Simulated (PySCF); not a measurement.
Input for PySCF:
```python
from pyscf import gto, scf, dft, solvent

mol = gto.Mole()
mol.atom = '''
    B    -0.00000000   -0.00000000   -1.06806587
    Cl    0.00000000    0.00000000    0.44524708
    H    -0.00000000   -0.00000000   -2.22887096
'''
mol.basis = '6-31g*'
mol.charge = 1
mol.verbose = 4
mol.build()

mf = dft.RKS(mol)
mf.xc = 'b3lyp'
mf = mf.PCM()
mf.with_solvent.method = 'SS(V)PE'
mf.with_solvent.eps = 78.3553
mf.kernel()
mf.analyze()
```

Question: What HOMO-LUMO gap does B3LYP/6-31G*, SS(V)PE(water) (PySCF) give?

Answer: 9.50 eV

Question: Estimate the HOMO energy that B3LYP/6-31G*, SS(V)PE(water) returns for this input.

Answer: -13.26 eV

Question: What total energy does B3LYP/6-31G*, SS(V)PE(water) give?

Answer: -485.4052 Eh

Question: Estimate the number of basis functions that B3LYP/6-31G*, SS(V)PE(water) returns for this input.

Answer: 34
